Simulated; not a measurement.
A set of 12 reactions (redistribution), with CCSD(T)/CBS values in kJ/mol:

| reaction | ΔE |
| --- | --- |
| `[OH][Ti]([SH])([Cl])[Cl]` + `FB(F)F` → `[OH][Ti]([F])([SH])[Cl]` + `FB(F)Cl` | 56.0 |
| `[SiH3]C=S` + `CNBCBr` → `S=C[SiH2]Br` + `CBNC` | -152.6 |
| `B[Si](F)(F)F` + `[AlH2][CH2]CI` → `BCCI` + `F[Si](F)(F)[AlH2]` | -26.3 |
| `[NH2][Cd][SH]` + `[CH3][Ti]([Cl])([Cl])[Cl]` → `[CH3][Cd][NH2]` + `[SH][Ti]([Cl])([Cl])[Cl]` | 1.2 |
| `C[CH2][GaH][SeH]` + `[Cl][GeH]([Cl])[Cl]` → `C[CH2][GaH][Cl]` + `[Cl][GeH]([Cl])[SeH]` | -3.2 |
| `[SiH3]N[AsH2]` + `N[SiH](N)O[SiH3]` → `[SiH3]O[AsH2]` + `N[SiH](N)N[SiH3]` | 54.9 |
| `CO[Si](C#N)(C#N)C#N` + `C[SiH](C)C#N` → `N#C[Si](C#N)(C#N)C#N` + `CO[SiH](C)C` | 60.0 |
| `[OH][Ti]([SH])([Cl])[Cl]` + `[SH][InH][SH]` → `[SH][Ti]([SH])([Cl])[Cl]` + `[OH][InH][SH]` | 92.4 |
| `ClB1CO[SiH2]1` + `F[SiH2][AlH][NH][SiH3]` → `F[SiH2]B1CO[SiH2]1` + `[SiH3][NH][AlH][Cl]` | -68.0 |
| `N[Si](O)(F)Cl` + `CC[SiH](F)[SiH3]` → `CC[Si](N)(O)F` + `F[SiH]([SiH3])Cl` | -1.8 |
| `[SiH3]B[CH2][SnH3]` + `CB(N)[SiH2]Cl` → `ClB[CH2][SnH3]` + `CB(N)[SiH2][SiH3]` | -19.2 |
| `FB(F)S` + `O[CH2][Al]([OH])[Cl]` → `OCB(F)S` + `[OH][Al]([F])[Cl]` | -57.9 |

Gas-phase electronic energies from the program, PBE0-D4/def2-TZVP geometries. CBS: MP2 limit from def2 TZ/QZ plus the TZ coupled-cluster correction, frozen cores. This one scheme is used for every species. Functionals use def2-TZVPP. B3LYP here is the variant with VWN-RPA as its local correlation; programs differ in this. Elements past krypton have def2 core potentials. For As, Br, Cd, Ga, Ge, I, In, Se, Sn, Ti outer-core shells are correlated without core-valence functions, which leaves a few kJ/mol of doubt a bond. Scalar relativity is left out up to krypton. Each species was taken in one conformer, which may not be the lowest.

(1) Give the mean, mean absolute and largest difference (level minus CCSD(T)/CBS, kJ/mol) for: PBE0-D4, B3LYP-D4, ωB97M-V, B2PLYP, r2SCAN, B3LYP, HF/def2-TZVPP, MP2/def2-TZVPP, SCS-MP2/def2-TZVPP, CCSD(T)/def2-TZVPP, HF/def2-QZVPP, SCS-MP2/def2-QZVPP, HF/CBS(def2), CCSD/CBS(def2). (Best estimate.)

The largest T1 diagnostic in the set is 0.027, for `[SH][Ti]([SH])([Cl])[Cl]` (customary mark 0.02).

CCSD(T)/CBS is a level of theory with its own doubt, and the functionals carry their triple-zeta basis error, so these figures describe this set and don't rank the functionals.

Answers

(1) Computed: 
| level | mean | mean absolute | largest |
| --- | --- | --- | --- |
| PBE0-D4 | 0.0 | 5.5 | 10.9 |
| B3LYP-D4 | -0.1 | 4.4 | 8.8 |
| ωB97M-V | 0.9 | 4.5 | 14.0 |
| B2PLYP | -2.0 | 3.3 | -17.6 |
| r2SCAN | -1.8 | 4.6 | -12.4 |
| B3LYP | -0.6 | 4.9 | -11.7 |
| HF/def2-TZVPP | 6.5 | 11.0 | 42.2 |
| MP2/def2-TZVPP | -2.4 | 4.7 | -27.1 |
| SCS-MP2/def2-TZVPP | -0.9 | 2.5 | -11.9 |
| CCSD(T)/def2-TZVPP | 0.1 | 3.5 | -10.3 |
| HF/def2-QZVPP | 6.2 | 10.7 | 42.6 |
| SCS-MP2/def2-QZVPP | -1.1 | 2.2 | -6.0 |
| HF/CBS(def2) | 6.2 | 10.6 | 42.7 |
| CCSD/CBS(def2) | 1.9 | 3.9 | 19.8 |

Wall times of runs on species here (4 to 15 atoms): PBE0-D4/def2-TZVPP single point (47 runs), 0.35 to 18 s each on 2 to 4 threads, plus one NVIDIA H100 GPU for 4 of the runs; B3LYP-D4/def2-TZVPP single point (47 runs), 0.4 to 15 s each on 2 to 4 threads, plus one NVIDIA H100 GPU for 4 of the runs; B97M-V/def2-TZVPP single point (32 runs), 0.65 to 17 s each on 2 to 4 threads, plus one NVIDIA H100 GPU for 2 of the runs; MP2/def2-QZVPP single point (42 runs), 3.1 to 47 s each on 2 to 4 threads, plus one NVIDIA H100 GPU for 5 of the runs; PBE0-D4/def2-TZVP relaxation (47 runs), 2.3 s to 1.7 min each on 2 to 4 threads, plus one NVIDIA H100 GPU for 5 of the runs; PBE0-D4/def2-TZVP vibrational analysis (32 runs), 5.5 s to 4.4 min each on 2 to 4 threads, plus one NVIDIA H100 GPU for 2 of the runs. They ran on various AMD EPYC, Arm Neoverse and Intel Xeon processors (where recorded). Some hosts and some GPUs were shared with other jobs. The program was a development build.
